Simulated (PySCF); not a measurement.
## Finite-field polarisability of Fr⁻ (francium, charge -1)

[Rn] 7s2, closed-shell 1S. Computed with PySCF 2.14 in aug-cc-pVTZ-X2C (10s9p7d4f, 100 functions), with the spin-free X2C one-electron Hamiltonian (Gaussian nucleus). Frozen: [Rn]. Energy changes in a uniform field (μhartree):

```csv
axis,F (au),HF,MP2,CCSD,CCSD(T)
x,0.00027,-100.696,-89.172,-90.179,-90.179
x,0.00054,-405.146,-360.884,-364.893,-364.893
```

(1) Derive α along x at CCSD(T) from the two fields.

(2) And the mean polarisability at each level?

The polarisability of an anion needs two sets of diffuse s and p functions; this basis lacks them, so these values show the method and not the converged property.

## Answers

(1) With ΔE = −αF²/2 − γF⁴/24, α = −(16 ΔE(F) − ΔE(2F))/(6F²) = 2464 bohr³.

(2) HF 2757, MP2 2437, CCSD 2464, CCSD(T) 2464 bohr³.
